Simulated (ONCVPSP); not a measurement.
**Before and after: ONCV potential for curium**

- Element: curium
- Generator: ONCVPSP 4.0.1
- Type: optimised norm-conserving Vanderbilt (ONCV)
- Functional: LDA (Perdew-Wang 92)
- Relativity: scalar-relativistic
- Frozen core: [Xe] 4f14 5d10
- Valence charge: 18
- Reference configuration: 5f7 6s2 6p6 6d2 7s1
- Partial waves: 6s+7s: rc 2.10 bohr, ncon 4, nbas 7, qcut 6.7 1/bohr, 2 projectors; 6p: rc 1.90 bohr, ncon 4, nbas 7, qcut 4.8 1/bohr, 2 projectors, debl 4 Ha; 6d: rc 3.10 bohr, ncon 4, nbas 9, qcut 4.9 1/bohr, 2 projectors, debl 2.7 Ha; 5f: rc 1.35 bohr, ncon 5, nbas 9, qcut 13.4 1/bohr, 1 projector
- Local potential: polynomial inside 1.15 bohr (lpopt 5, dvloc0 0 Ha)
- Core correction: Teter function, fcfact 3.75, rcfact 1.75

All-electron outer shells of the reference configuration (LDA (PZ), scalar-relativistic, ld1.x):

```
shell  level (eV)  outermost node (bohr)  outermost maximum (bohr)
   5d     -120.30                   0.40                      0.73
   6s      -55.50                   0.71                      1.23
   6p      -25.38                   0.82                      1.49
   5f       -6.18                   0.40                      0.91
   7s       -4.47                   1.60                      3.23
   6d       -1.81                   0.98                      2.31
```

Change: f: rc 1.64.

Cutoffs: the cutoffs (Ha) at which the residual kinetic energy of the hardest occupied pseudo-wave falls to 1 and 0.1 mHa per electron; they do not see the model core or the augmentation charge, which bear on the density cutoff. Errors are all-electron minus pseudo energies relative to the spin-unpolarised reference configuration.

**Question.** Predict the effect on cutoff, ghosts and configuration errors.

**Answer.** The potential gets softer (66 Ha and 75 Ha → 55 Ha and 63 Ha); both files keep a bound ghost (s); the errors of the 4 common tests hardly move. A larger radius leaves more room for a smooth pseudo-wave, so fewer plane waves are needed.

| quantity | base | changed |
| --- | --- | --- |
| cutoff, loose | 66 Ha | 55 Ha |
| cutoff, tight | 75 Ha | 63 Ha |
| loose cutoff by channel | s 14 Ha, p 20 Ha, d 5.8 Ha, f 66 Ha | s 14 Ha, p 20 Ha, d 5.8 Ha, f 55 Ha |
| bound ghosts | s | s |
| GHOST(+) flags under 300 eV | p at 36.6 eV, d at 94.6 eV | p at 36.6 eV, d at 94.6 eV |
| error for 5f7 6s2 6p6 6d1 7s2, meV [ΔE -2.59 eV] | -2.9 | -2.9 |
| error for 5f7 6s2 6p6 6d1 7s1, meV [ΔE 4.78 eV] | -5.3 | -5.1 |
| error for 5f7 6s2 6p6 6d1 7s0, meV [ΔE 17.92 eV] | -13 | -13 |
| error for 5f7 6s2 6p6 6d1.5 7s1.5, meV [ΔE -1.31 eV] | +0.2 | +0.2 |
| s: phases at 2.13 bohr within 0.05 rad from the reference energy up to (Ha; the scan ends near 5) | to the end of the scan | to the end of the scan |
| p: phases at 1.92 bohr within 0.05 rad from the reference energy up to (Ha; the scan ends near 5) | 1.3 | 1.3 |
| d: phases at 3.14 bohr within 0.05 rad from the reference energy up to (Ha; the scan ends near 5) | 3.4 | 3.4 |
| rms error of d²Exc/dni dnj with the model core, mHa | 1.69 | 1.71 |

 A true bound ghost makes a file unfit for plane-wave use even where its test errors are small: the radial tests pick states by their node count and pass the ghost by.

Cost: two timed runs behind this needed 5.3 s of wall time each, on one thread (processor not recorded).
